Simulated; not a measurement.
`[ZnH][C]1=C[SiH2]1` + `O[SiH2]F` → `F[SiH2][O][ZnH]` + `C1=C[SiH2]1`  (ligand exchange at a Zn–C bond)

Program: an electronic-structure code. Geometries: PBE0-D4/def2-TZVP. ΔE: electronic, gas phase. CCSD(T)/CBS adds triple-zeta CCSD(T) − MP2 to the extrapolated MP2 energy (def2 sets, frozen cores). Functionals use def2-TZVPP. B3LYP here is the variant with VWN-RPA as its local correlation; programs differ in this. Scalar relativity is left out up to krypton. Each species was taken in one conformer, which may not be the lowest.

| level | ΔE (kJ/mol) | difference from CCSD(T)/CBS |
| --- | --- | --- |
| B3LYP-D4 | -65.4 | 1.8 |
| ωB97X-V | -68.5 | -1.3 |
| B2PLYP | -67.0 | 0.2 |
| PBE | -54.9 | 12.3 |
| r2SCAN | -63.9 | 3.3 |
| HF/def2-TZVPP | -83.8 | -16.6 |
| MP2/def2-TZVPP | -60.9 | 6.3 |
| CCSD/def2-TZVPP | -68.7 | -1.5 |
| HF/def2-QZVPP | -87.5 | -20.3 |
| SCS-MP2/def2-QZVPP | -69.7 | -2.5 |
| CCSD(T)/CBS | -67.2 | 0 |

Largest T1 diagnostic among the species: 0.015.

From PBE to PBE0 (25 % exact exchange), in def2-TZVPP and without D4, ΔE moves by −4.1 kJ/mol. In def2-TZVPP, CCSD(T) changes the Hartree–Fock value by +19.3 kJ/mol (the triples alone add +4.2 kJ/mol) and MP2 changes it by +22.9 kJ/mol.

CCSD(T)/CBS has its own doubt, a few kJ/mol, so smaller differences from it don't rank the levels.

Wall-clock times of runs on species here (6 to 8 atoms): PBE0-D4/def2-TZVPP single point (4 runs), 1.4 to 5.5 s each on 2 to 4 threads; PBE0-D4/def2-TZVP vibrational analysis (3 runs), 27 to 86 s each on 2 threads. They ran on various AMD EPYC, Arm Neoverse and Intel Xeon processors (where recorded). Some hosts were shared with other jobs. The program was a development build.
